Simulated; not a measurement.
`[NH2][Zn][SiH2]F` + H₂ → `[NH2][ZnH]` + `F[SiH3]`  (hydrogenolysis of a Zn–Si bond)

Program: an electronic-structure code. Geometries: PBE0-D4/def2-TZVP. ΔE: electronic, gas phase. CBS: MP2 limit from def2 TZ/QZ plus the TZ coupled-cluster correction, frozen cores. This one scheme is used for every species. Scalar relativity is left out up to krypton. One conformer a species, not always the lowest.

| species | CCSD(T)/CBS(def2) energy (Eh) |
| --- | --- |
| `[NH2][Zn][SiH2]F` | -2224.42760 |
| H₂ | -1.17544 |
| `[NH2][ZnH]` | -1834.88092 |
| `F[SiH3]` | -390.72345 |

Problem. Work out ΔE.

Solution. ΔE = (-1834.88092) + (-390.72345) − (-2224.42760) − (-1.17544) = -0.00133 Eh = -3.5 kJ/mol.

Largest T1 diagnostic among the species: 0.016.

From r2SCAN to r2SCAN0 (25 % exact exchange), in def2-TZVPP and without D4, ΔE moves by −4.7 kJ/mol. The D4 term adds +5.0 kJ/mol with B3LYP and +2.8 kJ/mol with PBE0; it sums over pairs of atoms, weighted by their polarisabilities, and B3LYP, whose exchange is more repulsive, gets the larger term.

B3LYP here is the variant with VWN-RPA as its local correlation; programs differ in this.

Wall-clock times of runs on species here (2 to 8 atoms): CCSD(T)/def2-TZVPP single point (2 runs), 0.1 to 1.4 s each on 2 threads; PBE0-D4/def2-TZVP vibrational analysis (4 runs), 0.15 to 82 s each on 2 to 4 threads. The processor was Arm Neoverse V2 (where recorded). Some hosts were shared with other jobs. The program was a development build.
